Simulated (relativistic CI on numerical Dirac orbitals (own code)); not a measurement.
Radial parameters of Mt⁶⁺

Computed by Dirac-Coulomb-Breit CI, separate exchange-only KLI orbitals for each configuration, model QED (radiative potential, 1s self-energy scaled to tabulated hydrogen-like ionisation energies), unscaled Slater integrals (own radial code, finite nucleus).

Slater integrals F^k, G^k are unscaled and averaged over j, outside the closed core [Xe] 4f14 5d10 5f14 6s2; ζ comes from projecting the Hamiltonian with its Breit term on Σ l·s of the shell.

- 6p6 6d3: F^2(6d,6d) = 67355, F^4(6d,6d) = 45949, ζ(6d) = 9273.5 cm⁻¹; <r>(6d) = 1.605, <r^2>(6d) = 2.887 (bohr units).
- 6p6 6d2 7s: F^2(6d,6d) = 67496, F^4(6d,6d) = 46034, ζ(6d) = 9555.7, G^2(6d,7s) = 34868 cm⁻¹; <r>(6d) = 1.599, <r^2>(6d) = 2.87, <r>(7s) = 2.09, <r^2>(7s) = 4.828 (bohr units).
- 6p6 6d2 6f: F^2(6d,6d) = 67905, F^4(6d,6d) = 46340, ζ(6d) = 9792.3, F^2(6d,6f) = 40098, F^4(6d,6f) = 24334, G^1(6d,6f) = 38611, G^3(6d,6f) = 24430, G^5(6d,6f) = 17646, ζ(6f) = 321.06 cm⁻¹; <r>(6d) = 1.59, <r^2>(6d) = 2.836, <r>(6f) = 2.558, <r^2>(6f) = 7.34 (bohr units).

**Question.** Give the Racah parameters of the d shell in 6p6 6d3.

**Answer.** B = F²/49 − 5F⁴/441 = 854 cm⁻¹ and C = 35F⁴/441 = 3647 cm⁻¹.

In this model ζ of a weakly bound d, f or g electron outside closed shells comes out too small, for d by up to a factor of two or three and at times with the wrong sign; that of an outer p electron is too small as well.

Averages of the first 10 configurations, taken without configuration mixing, which lowers the lowest level and can move excited configurations by several eV; other configurations of the list can lie among them:

```
Configuration  Parity  States  Average energy above the lowest level (eV)
      6p6 6d3    even     120                                         6.2
   6p6 6d2 7s    even      90                                        13.0
   6p6 6d2 6f     odd     630                                        42.4
   6p6 6d2 7p     odd     270                                        28.5
 6p6 6d 7s 7p     odd     120                                        35.8
      6p5 6d4     odd    1260                                        63.6
   6p6 6d2 6g    even     810                                        64.8
   6p6 6d2 7d    even     450                                        44.4
   6p6 6d2 8s    even      90                                        44.9
   6p6 6d2 8p     odd     270                                        51.3
```

Cost: the calculation behind this took 9.9 s on one thread of Intel Xeon Platinum 8259CL (Skylake/Cascade Lake). The host was shared, so the time is rough.
